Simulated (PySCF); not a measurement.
The second ionisation energy along group 16

All values are computed (PySCF 2.14, energy differences of UHF-based or UKS calculations, no spin-orbit coupling). Values in eV. The last column holds reference values (NIST; (s) semi-empirical, (t) theoretical, else measured). Unmarked ones compare directly (S terms, centres of terms, or small fine structure); those marked * lie between the lowest fine-structure levels and include a spin-orbit shift.

```csv
element,configurations,UHF,LDA,PBE0,MP2 (valence),SCS-MP2 (valence),CCSD (valence),reference
"O (aug-cc-pVTZ-DK, spin-free X2C)",[He] 2s2 2p3 → [He] 2s2 2p2,34.556,35.562,35.295,35.188,34.932,35.009,35.121 *
"S (aug-cc-pVTZ-DK, spin-free X2C)",[Ne] 3s2 3p3 → [Ne] 3s2 3p2,22.713,23.388,23.377,23.330,23.143,n/a,23.338 *
"Se (aug-cc-pVTZ-DK, spin-free X2C)",[Ar] 3d10 4s2 4p3 → [Ar] 3d10 4s2 4p2,20.842,21.464,21.396,21.347,21.196,21.311,21.196 ± 0.01 *
"Te (aug-cc-pVTZ-DK3, spin-free X2C)",[Kr] 4d10 5s2 5p3 → [Kr] 4d10 5s2 5p2,18.351,18.938,18.856,18.777,18.652,18.760,18.6 ± 0.4 *
"Po (aug-cc-pVTZ-DK3, spin-free X2C)",[Xe] 4f14 5d10 6s2 6p3 → [Xe] 4f14 5d10 6s2 6p2,17.498,18.066,17.957,17.851,17.741,17.858,19.3 ± 1.7 (s) *
```

For Po a determinant mixes LS terms or the coupling is close to jj, so these rows are model values.

"Valence" correlates the outer s and p shells and, in groups 3 to 12 and the f block, the outer d or f shell, open or full, or the next shell where the ion has no valence electron left; the wider scheme adds the next inner shell.
